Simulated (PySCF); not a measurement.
# Po: excitation energy

Po [Xe] 4f14 5d10 6s2 6p4 (3P) → Po [Xe] 4f14 5d10 6s2 6p3 7s1, s spin flipped, as a difference of total energies. Calculation: PySCF 2.14, in x2c-TZVPPall with one added diffuse shell each of s, p, d, f type (12s8p7d4f, 99 functions); scalar relativity by spin-free X2C-1e. Correlated levels: valence: [Xe] 4f14 5d10 frozen. The calculations carry no spin-orbit coupling.

| method | excitation energy (eV) |
| --- | --- |
| UHF | 5.203 |
| MP2 (valence) | 5.377 |
| SCS-MP2 (valence) | 5.410 |

Problem. How much does correlation contribute at MP2 (valence)?

Solution. 5.377 − (5.203) = 0.174 eV, measured against UHF.

Spin-orbit coupling is strong in these open shells (close to jj coupling). The scalar numbers leave it out and a first-order estimate fails, so it can dominate the gap to the real levels.

The upper determinant mixes two multiplicities, so it lies between the two terms.

The promoted electron is Rydberg-like, and one or two diffuse shells describe it only roughly, which tends to raise the upper state.

The coupled-cluster amplitudes are large for the upper state (T1 above 0.03 or a double amplitude above 0.15), so a single reference is strained.
